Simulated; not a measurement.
Reactions of tetramethylsilane (`C[Si](C)(C)C`).

Gas-phase electronic energies from the program, PBE0-D4/def2-TZVP geometries. CBS: MP2 limit from def2 TZ/QZ plus the TZ coupled-cluster correction, frozen cores. This one scheme is used for every species, atoms too. Functionals use def2-TZVPP. No spin–orbit coupling; open shells (•) take unrestricted orbitals. Spin–orbit coupling would lower the free atoms: a little for C, Si. Bonds to Li, Se are less sure, by a few kJ/mol each and by 10 to 20 or more in all where they break to atoms, as the def2 sets lack core-valence functions. Scalar relativity is left out up to krypton. One conformer a species, not always the lowest.

| reaction | CCSD(T)/CBS(def2) (eV) |
| --- | --- |
| tetramethylsilane → trimethylsilane + `[CH2]` (triplet) | 4.97 |
| tetramethylsilane → ethane + `C[Si]C` | ? |
| tetramethylsilane + `BS` → `BSC` + trimethylsilane | 0.51 |
| tetramethylsilane + HCl → chlorotrimethylsilane + CH₄ | ? |
| tetramethylsilane + `C=CS` → `C=CSC` + trimethylsilane | 0.49 |
| tetramethylsilane → 4 C• + 12 H• + Si• | 66.92 |
| tetramethylsilane + `OBF` → `C[Si](C)(C)OBF` + CH₄ | -1.19 |
| tetramethylsilane + `O[Si]F` → `CO[Si]F` + trimethylsilane | ? |
| tetramethylsilane + `[Li][OH]` → `[Li][O][Si](C)(C)C` + CH₄ | -1.48 |
| tetramethylsilane + `Cl[Si](Cl)(Cl)[SeH]` → `C[Si](C)(C)[Se][Si](Cl)(Cl)Cl` + CH₄ | -1.01 |

Problem. Fill in the missing values. (Estimate.)

Solution. The program gave: tetramethylsilane → ethane + `C[Si]C`: +2.89 eV; tetramethylsilane + HCl → chlorotrimethylsilane + CH₄: -1.26 eV; tetramethylsilane + `O[Si]F` → `CO[Si]F` + trimethylsilane: +1.02 eV.

Largest T1 diagnostic: 0.015, for `BS`.

Wall times of runs on species here (2 to 18 atoms): PBE0-D4/def2-TZVPP single point (20 runs), 0.2 to 16 s each on 2 to 4 threads, plus one NVIDIA H100 GPU for 4 of the runs; PBE0-D4/def2-TZVP vibrational analysis (17 runs), 1.5 s to 4.7 min each on 2 to 4 threads, plus one NVIDIA H100 GPU for one of the runs. They ran on various AMD EPYC, Arm Neoverse and Intel Xeon processors (where recorded). Some hosts and some GPUs were shared, so the times are rough. The program was a development build.
